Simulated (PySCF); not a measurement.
## Computed vibrations of [Sm(mal)]2+

[Sm(mal)]2+ (singlet in the valence; each metal's 4f electrons, 5 of them, lie in its core potential, out of spins and levels). PySCF 2.14.0, RKS PBE0, Sm lcecp-1-SVP with ECP51, O def2-SVP, C def2-SVP, H def2-SVP; non-relativistic Hamiltonian with scalar-relativistic core potentials where named; density fitting; no spin-orbit coupling. Central differences of gradients.

```xyz
9

Sm    0.0000    0.0000   -0.7980
O     1.3030    0.0000    0.8388
O    -1.3030    0.0000    0.8388
C     1.2177    0.0000    2.1373
C    -1.2177    0.0000    2.1373
C     0.0000    0.0000    2.8134
H     2.1752    0.0000    2.6807
H    -2.1752    0.0000    2.6807
H     0.0000    0.0000    3.9060
```

Run from Python with OMP_NUM_THREADS=2. Where DIIS fails, smearing, a level shift and second-order steps follow.
It took 2.2 min on 2 threads of Arm Neoverse V2, on a shared host.

Q: What are the harmonic wavenumbers and infrared intensities?

A: Modes are labelled in C2v; negative numbers are unstable modes, those under 60 cm⁻¹ near the noise; a finer grid moves soft modes by up to 10 cm⁻¹.
```
cm⁻¹  km/mol  symmetry
 161    29.2        b1
 262     0.0        a2
 294     9.0        a1
 362     8.1        b2
 422    54.9        b1
 495    33.3        b2
 528    50.2        a1
 842    14.2        b1
 903     8.2        a1
1034     3.9        b1
1051     0.0        a2
1061    37.5        a1
1131    19.7        b2
1250   170.7        b2
1362   295.4        a1
1408     9.2        b2
1574   365.8        b2
1612   287.8        a1
3182     0.5        a1
3183    30.2        b2
3246    60.5        a1
```

Q: Is this a minimum?

A: Yes. Ideal gas at 298.15 K and 1 bar: S = 343.0 J/(mol K), Cp = 90.0 J/(mol K), H − H(0 K) = 17.4 kJ/mol (rigid rotor, harmonic modes, spin degeneracy alone, that of the 4f electrons in the core included).

An lcecp potential fixes the number of 4f electrons, so in runs with it no electron can move into or out of that shell.
